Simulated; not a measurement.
Two isomers of C7H10: A = `C=C1CCCC1=C`, B = `C=CC1(C=C)CC1`.

Isolated molecules relaxed with PBE0-D4/def2-TZVP; ΔE leaves out vibrations. CCSD(T)/CBS is the MP2 limit (def2-TZVPP, def2-QZVPP) plus CCSD(T) − MP2 in def2-TZVPP, frozen cores. DFT in def2-TZVPP. B3LYP here is the variant with VWN-RPA as its local correlation; programs differ in this. Each species was taken in one conformer, which may not be the lowest.

A:

Z-matrix (Å, degrees):
```
C
C 1 1.509
C 1 1.528 2 103.9
H 1 1.091 2 112.8 3 -123.9
H 1 1.097 2 109.2 3 116.9
C 2 1.480 1 107.7 3 -22.2
C 2 1.330 1 125.4 3 156.3
C 3 1.528 1 103.2 2 35.4
H 3 1.091 1 113.2 2 158.2
H 3 1.094 1 109.7 2 -81.4
C 6 1.330 2 126.9 1 178.5
H 7 1.084 2 121.3 1 0.2
H 7 1.084 2 121.8 1 -179.7
H 8 1.091 3 114.0 1 -158.6
H 8 1.097 3 109.6 1 81.2
H 11 1.084 6 121.3 2 -178.4
H 11 1.084 6 121.8 2 1.5
```

B:

Z-matrix (Å, degrees):
```
C
C 1 1.493
C 1 1.484 2 120.2
C 1 1.484 2 120.2 3 150.3
C 1 1.520 2 59.5 3 -104.8
H 2 1.082 1 118.0 3 -147.1
H 2 1.082 1 118.0 3 -3.2
C 3 1.325 1 126.8 2 18.5
H 3 1.089 1 114.5 2 -161.4
C 4 1.325 1 126.8 2 -18.5
H 4 1.089 1 114.4 2 161.4
H 5 1.083 1 117.0 2 -108.2
H 5 1.083 1 117.0 2 108.2
H 8 1.084 3 122.1 1 1.4
H 8 1.083 3 121.0 1 -178.8
H 10 1.083 4 121.0 1 178.8
H 10 1.084 4 122.1 1 -1.4
```

Q: Which isomer does CCSD(T)/CBS put lower? Give the gap. (Estimate.)

A: the program gave: A, by 26.7 kcal/mol.

Q: Give E(B) − E(A) in kcal/mol with r2SCAN-D4, CCSD(T)/def2-TZVPP, B3LYP-D4, CCSD/def2-TZVPP, ωB97M-V, MP2/def2-TZVPP, B2PLYP. (Best estimate.)

A: Computed: r2SCAN-D4 27.4, CCSD(T)/def2-TZVPP 26.8, B3LYP-D4 26.9, CCSD/def2-TZVPP 26.7, ωB97M-V 26.3, MP2/def2-TZVPP 26.4, B2PLYP 26.4. None reverses the order clearly.

Largest T1 diagnostic: 0.010.

From PBE to PBE0 (25 % exact exchange), in def2-TZVPP and without D4, E(B) − E(A) moves by +1.0 kcal/mol. Leaving LDA and LC-ωPBE aside and taking each functional with its dispersion term where it has one, the values, not all of them listed here, spread over 1.7 kcal/mol, from B97M-V to HSE06-D4. LDA lies +2.4 kcal/mol from PBE without D4.

Wall times of runs on species here (17 atoms): PBE0-D4/def2-TZVPP single point (2 runs), 1.8 to 3.5 s each; B3LYP-D4/def2-TZVPP single point (2 runs), 2.6 to 5.5 s each; B97M-V/def2-TZVPP single point (2 runs), 2.9 to 5.5 s each; MP2/def2-QZVPP single point (2 runs), 7.5 to 8.5 s each; wB97M-V/def2-TZVPP single point (2 runs), 4 to 13 s each; PBE0-D4/def2-TZVP relaxation (2 runs), 11 to 40 s each. They ran on one NVIDIA H100 GPU, with 2 threads of AMD EPYC 7R13. The hosts and some GPUs were shared with other jobs. The program was a development build.
